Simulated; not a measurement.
Charge is removed step by step from the 5p level of Cf+, starting from [Rn] 5f10 7s1. Method: scalar-relativistic Kohn-Sham, LDA (Slater exchange, Perdew-Wang correlation), spin-unpolarised, spherical densities, point nucleus; computed with a radial shooting solver on a logarithmic mesh with Libxc functionals.

removed (e),E - E(0) (eV),eigenvalue (eV),E minus straight line (eV)
0,0.000,-268.85,0.000
0.1,26.916,-270.54,-0.801
0.2,54.003,-272.26,-1.432
0.3,81.263,-274.01,-1.889
0.4,108.70,-275.79,-2.170
0.5,136.32,-277.59,-2.272
0.6,164.11,-279.43,-2.191
0.7,192.10,-281.29,-1.926
0.8,220.26,-283.17,-1.474
0.9,248.62,-285.07,-0.833
1,277.17,-287.00,0.000

Removing the whole electron costs 277.17 eV by Delta-SCF, against 268.85 eV from minus the eigenvalue at the starting occupation. Slater's transition state (half an electron removed) gives 277.59 eV. Integrating minus the eigenvalue over the occupation (Janak's theorem) gives 277.70 eV. In this scalar-relativistic scheme the density is built from large components alone, so the theorem holds only approximately. The mean slope of the eigenvalue, de/dn, is 18.1 eV per electron.

Cost: 11 timed runs behind this took 0.21 to 0.22 s of wall time each (median 0.21 s), on one thread (processor not recorded).
